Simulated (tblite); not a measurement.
C₅H₆FNSi.
Structure used (GFN2-xTB), in Å, numbered top down from 1:
```
atom  x, y, z in Å
N1    -1.447    1.743    1.715
C2    -1.514    0.957    0.888
C3    -1.581   -0.033   -0.150
C4    -0.180   -0.513   -0.539
F5    -0.356   -1.448   -1.566
C6     0.619   -1.082    0.606
C7     1.704   -0.307    0.682
Si8    1.271    0.776   -0.807
H9    -2.180   -0.881    0.204
H10   -2.074    0.396   -1.027
H11    0.329   -1.930    1.205
H12    2.498   -0.384    1.405
H13    0.900    2.170   -0.599
H14    2.010    0.535   -2.040
```

Computed with GFN2-xTB (tblite): harmonic, unscaled wavenumbers at the GFN2-xTB geometry, gas phase. Against measured fundamentals such values can be off by several per cent, at times by over 20. Modes of hydrogen on silicon can be 10 to 20 % off. One conformer, not necessarily the lowest.

Harmonic wavenumbers (cm⁻¹): 58.5, 86.9, 170.7, 206.8, 290.3, 331.6, 378.7, 382.3, 437.0, 486.9, 547.3, 573.8, 587.6, 621.6, 751.7, 782.1, 801.0, 876.8, 885.1, 990.6, 995.5, 1018.6, 1068.1, 1145.9, 1155.5, 1244.2, 1272.7, 1422.0, 1598.4, 2314.3, 2320.7, 2411.2, 2933.2, 2961.0, 3075.7, 3099.3.

A = 2294, B = 1579, C = 1265 MHz; mass 127.025 u (most abundant isotopes); point group C1, symmetry number 1.

Problem. What is the zero-point energy?

Solution. ½Σν̃ = 20142 cm⁻¹ = 240.95 kJ/mol.

Problem. What is S at 273.15 K and 1 bar for an ideal gas of classical rigid rotors and harmonic oscillators?

Solution. Translation 167.45, rotation 118.74, vibration 84.92: S = 371.1 J/(mol K).

Problem. And Cp and H(273.15 K) − H(0)?

Solution. Cp = 134.86 J/(mol K), of which vibrations give 101.60 (their classical limit is 36 R = 299.3); H(273.15 K) − H(0) = 22.15 kJ/mol without the zero-point energy, 13.06 from vibrations.

Problem. Blend soft modes into free rotors: weight 1/[1 + (100 cm⁻¹/ν̃)⁴] for the oscillator and the rest for a rotor with moment μB/(μ + B), μ = h/(8π²ν), B = 10⁻⁴⁴ kg m². What vibrational entropy results?

Solution. 79.41 J/(mol K) in place of 84.92, which changes −T·S at 273.15 K by +1.50 kJ/mol.

Problem. What must be added to the electronic energy to get the Gibbs energy at 273.15 K and 1 bar?

Solution. ZPE + [H(273.15 K) − H(0)] − T·S = 240.95 + 22.15 − 101.37 = 161.73 kJ/mol.

Problem. How do the functions run with temperature in this model?

Solution. 
```
 T (K)  S (J/(mol K))  Cp (J/(mol K))  H − H(0) (kJ/mol)  G − H(0) (kJ/mol)  ln q(vib)
   150          306.2            85.6               8.52             -37.42       1.98
   250          359.6           126.1              19.12             -70.76       3.98
298.15          383.3           143.9              25.63             -88.65       4.99
   400          430.3           176.0              41.99            -130.12       7.18
   600          510.6           219.7              81.91            -224.46      11.43
   900          607.8           258.6             154.20            -392.81      17.30
```

q(vib) and H(0) count from the zero-point level.

Problem. Which modes carry the vibrational entropy at 273.15 K?

Solution. 58.5 cm⁻¹: 18.14; 86.9 cm⁻¹: 14.88; 170.7 cm⁻¹: 9.47; 206.8 cm⁻¹: 8.00; 290.3 cm⁻¹: 5.55; 331.6 cm⁻¹: 4.66 J/(mol K); the other 30 give 24.21 together.

Hindered rotation and anharmonicity are outside this model. Other conformers, if any are populated, would add a mixing term that is left out. The structure is chiral; the term R ln 2 for an equal mix with its mirror image is left out.

Timing: the GFN2-xTB harmonic vibrations run behind this (14 atoms in its input) needed 0.74 s on one thread of Arm Neoverse N1. The host was shared with other jobs, which can slow a run.
